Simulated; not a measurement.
Reactions of `[CH3][AlH][S]C`.

Gas-phase electronic energies from the program, PBE0-D4/def2-TZVP geometries. CBS: MP2 limit from def2 TZ/QZ plus the TZ coupled-cluster correction, frozen cores. This one scheme is used for every species. DFT in def2-TZVPP. B3LYP here is the variant with VWN-RPA as its local correlation; programs differ in this. No spin–orbit coupling; open shells (•) take unrestricted orbitals. Elements past krypton have def2 core potentials. For Ge, I, In, Sn outer-core shells are correlated without core-valence functions, which leaves a few kJ/mol of doubt a bond. Scalar relativity is left out up to krypton. One conformer a species, not always the lowest.

| reaction | B3LYP-D4 (kJ/mol) | PBE0-D4 (kJ/mol) | B2PLYP (kJ/mol) |
| --- | --- | --- | --- |
| `[CH3][AlH][S]C` + `[Cl][In]([Cl])[I]` → `[CH3][AlH][I]` + `C[S][In]([Cl])[Cl]` | 6 | 4 | 4 |
| `[CH3][AlH][S]C` + `C=C(F)O[SiH2]C` → `[CH3][AlH][O][SiH2]C` + `C=C(F)SC` | -60 | -49 | -64 |
| `[CH3][AlH][S]C` + `N#C[SiH2]Cl` → `C[S][AlH][Cl]` + `C[SiH2]C#N` | -83 | -84 | -85 |
| `[CH3][AlH][S]C` + `C#CCCl` → `C[S][Al]([CH3])[Cl]` + `C#CC` | -250 | -251 | -253 |
| `[CH3][AlH][S]C` + `O[CH](Cl)[GeH3]` → `C[S][AlH][GeH3]` + `CC(O)Cl` | -37 | -45 | -35 |
| `[CH3][AlH][S]C` + `[CH3]`• → `[CH3][Al][S]C`• + CH₄ | -107 | -115 | -106 |
| `[CH3][AlH][S]C` + `BCS` → `B[CH2][AlH][CH3]` + `CSS` | 39 | 38 | 42 |
| `[CH3][AlH][S]C` + `[F][SnH]([SH])[Cl]` → `C[S][AlH2]` + `C[S][SnH]([F])[Cl]` | 51 | 53 | 54 |
| `[CH3][AlH][S]C` + `CBN` → `CB[NH][AlH][CH3]` + CH₃SH | 34 | 41 | 33 |
| `[CH3][AlH][S]C` + `C[Si](O)(O)F` → `CO[Si](C)(O)F` + `[CH3][AlH][SH]` | 29 | 34 | 31 |

Task: Give the CCSD(T)/CBS values in the same order. (An estimate is asked.)

Result: the program gave: 4, -63, -84, -254, -36, -103, 44, 53, 34, 35 kJ/mol.

Largest T1 diagnostic: 0.013, for `[CH3][Al][S]C`•.

Wall times of runs on species here (4 to 14 atoms): PBE0-D4/def2-TZVPP single point (31 runs), 0.25 to 6.5 s each on 2 to 4 threads, plus one NVIDIA H100 GPU for 2 of the runs; PBE0-D4/def2-TZVP vibrational analysis (27 runs), 1.7 s to 4.1 min each on 2 to 4 threads, plus one NVIDIA H100 GPU for one of the runs. They ran on various AMD EPYC, Arm Neoverse and Intel Xeon processors (where recorded). Some hosts and some GPUs were shared with other jobs. The program was a development build.
